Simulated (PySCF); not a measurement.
Ge(H)(Cl)(Vi)2, C4H7ClGe, SMILES [GeH]([CH]=C)([CH]=C)[Cl] (CAM-B3LYP/def2-SVP optimised geometry):

```
13

Ge    -0.279    -0.695     0.000
Cl     1.900    -0.695     0.000
C     -0.821     1.163     0.000
C      0.030     2.187    -0.010
C     -0.892    -1.650     1.562
C     -1.603    -2.775     1.476
H     -0.729    -1.449    -1.259
H     -1.900     1.361     0.017
H      1.113     2.030    -0.027
H     -0.319     3.225    -0.003
H     -0.651    -1.240     2.549
H     -1.960    -3.305     2.366
H     -1.863    -3.225     0.512
```

Level of theory: CAM-B3LYP/def2-TZVP run with PySCF 2.14.0.

What are the frontier orbital energies and the dipole moment?

HOMO-2 -9.82 eV, HOMO-1 -9.55 eV, HOMO -9.39 eV, LUMO 0.25 eV, LUMO+1 0.71 eV; dipole moment 2.51 D.

On the same geometry PBE/def2-TZVP run with PySCF gives HOMO-2 -7.13 eV, HOMO-1 -7.04 eV, HOMO -6.92 eV, LUMO -1.87 eV, LUMO+1 -1.46 eV; dipole moment 2.40 D.

Meta-Löwdin charges at CAM-B3LYP/def2-TZVP: Ge1 0.75, Cl2 -0.35, C3 -0.33, C4 -0.21, C5 -0.32, C6 -0.21, H7 -0.07, H8 0.12, H9 0.13, H10 0.12, H11 0.13, H12 0.12, H13 0.12.
